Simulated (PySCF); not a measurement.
## Ionisation energy of Es⁸⁸⁺ by level of theory

Es⁸⁸⁺ [Ne] 3s1 (2S) → Es⁸⁹⁺ [Ne] (1S), as a difference of total energies. Computed with PySCF 2.14 in an even-tempered Gaussian basis (16 s from 35 bohr⁻², ratio 2.5; 13 p from 45 bohr⁻², ratio 2.5; 4 d from 160 bohr⁻², ratio 2.7; 4 f from 240 bohr⁻², ratio 2.7), with scalar relativity by spin-free X2C-1e. Correlated levels: outer shells: 1s2 frozen; virtual orbitals above 40 to 60 times the deepest correlated orbital energy dropped. The calculations carry no spin-orbit coupling.

| method | ionisation energy (eV) |
| --- | --- |
| UHF | 14679.0 |
| MP2 (outer shells) | 14679.9 |
| SCS-MP2 (outer shells) | 14679.8 |
| CCSD (outer shells) | 14679.9 |
| CCSD(T) (outer shells) | 14679.9 |

Breit and QED terms and the two-electron picture change are absent.

For comparison: 14700 ± 300 eV (theoretical estimate listed by NIST; NIST Atomic Spectra Database, ionization energies).
